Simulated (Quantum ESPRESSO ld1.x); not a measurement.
Species: Md6+. Configuration: [Rn] 5f9. Method: Dirac Kohn-Sham, relativistic LDA (MacDonald-Vosko exchange, VWN5 correlation), spin-unpolarised, spherical densities, point nucleus; open shells fill j = l - 1/2 first; computed with ld1.x of Quantum ESPRESSO 7.5.

Spin-orbit splittings of the eigenvalues, e(l+1/2) - e(l-1/2), with zeta = 2 splitting/(2l+1) and mean radii in bohr:

| shell | occ. | splitting (eV) | zeta (eV) | <r> j=l-1/2 | <r> j=l+1/2 |
|---|---|---|---|---|---|
| 2p | 6 | 6061 | 4041 | 0.03899 | 0.05048 |
| 3p | 6 | 1433 | 955.4 | 0.1193 | 0.1398 |
| 3d | 10 | 274.5 | 109.8 | 0.1198 | 0.1257 |
| 4p | 6 | 391.6 | 261.0 | 0.2721 | 0.3112 |
| 4d | 10 | 69.41 | 27.77 | 0.3042 | 0.3153 |
| 4f | 14 | 19.50 | 5.572 | 0.2971 | 0.3024 |
| 5p | 6 | 103.7 | 69.13 | 0.5723 | 0.6528 |
| 5d | 10 | 15.57 | 6.229 | 0.7075 | 0.7339 |
| 5f | 9 | 2.640 | 0.7541 | 0.9358 | 0.9559 |
| 6p | 6 | 20.13 | 13.42 | 1.271 | 1.464 |
| 6d | 0 | 2.218 | 0.8871 | 1.794 | 1.855 |

Timing: the calculation behind this needed 1 s of wall time on one thread of Intel Xeon at 2.6 GHz. The host was shared with other jobs, which can slow a run.
